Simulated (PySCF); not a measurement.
(E)-1,1-difluorobut-2-ene (C4H6F2), SMILES C/C=C/C(F)F. Atoms are numbered in the order given.

```xyz
12

C     -2.6983     0.4721    -0.2404
C     -1.2262     0.5471     0.0154
C     -0.3099    -0.2675    -0.5146
C      1.1570    -0.1657    -0.2362
F      1.4244     0.7784     0.7063
F      1.6277    -1.3623     0.2268
H     -3.2511     0.3177     0.7023
H     -2.9565    -0.3452    -0.9303
H     -3.0719     1.4189    -0.6675
H     -0.8806     1.3346     0.6945
H     -0.5901    -1.0727    -1.2029
H      1.7456     0.0864    -1.1387
```

Coordinates come from a B3LYP-D3(BJ)/def2-SVP optimisation. Other conformers were not sampled.

Two levels are set side by side: PBE/pcSseg-1 (PySCF) and KT2/pcSseg-1 (PySCF). GIAO shifts against CFCl3 (¹⁹F), TMS (¹H), TMS (¹³C) at the same level; non-relativistic, no solvent, atoms listed together averaged. Differences are taken from unrounded values.

```csv
quantity,KT2
δ(¹³C) of C1 (ppm),23.4
δ(¹³C) of C2 (ppm),131.9
δ(¹³C) of C3 (ppm),126.3
δ(¹³C) of C4 (ppm),119.6
δ(¹H) of H10 (ppm),6.42
δ(¹H) of H11 (ppm),5.77
δ(¹H) of H12 (ppm),6.63
```

Problem. What does PBE give, and how far is it from KT2? (Estimate from the structure and the level; the computed values follow.)

Solution. 
| quantity | PBE | PBE minus KT2 |
|---|---|---|
| δ(¹³C) of C1 (ppm) | 24.0 | 0.6 |
| δ(¹³C) of C2 (ppm) | 140.1 | 8.3 |
| δ(¹³C) of C3 (ppm) | 134.1 | 7.8 |
| δ(¹³C) of C4 (ppm) | 124.3 | 4.7 |
| δ(¹H) of H10 (ppm) | 6.56 | 0.14 |
| δ(¹H) of H11 (ppm) | 5.89 | 0.12 |
| δ(¹H) of H12 (ppm) | 6.73 | 0.10 |

Rough cost on one machine, each run with all the roots and properties that it gave: KT2 against PBE within a factor of 2.
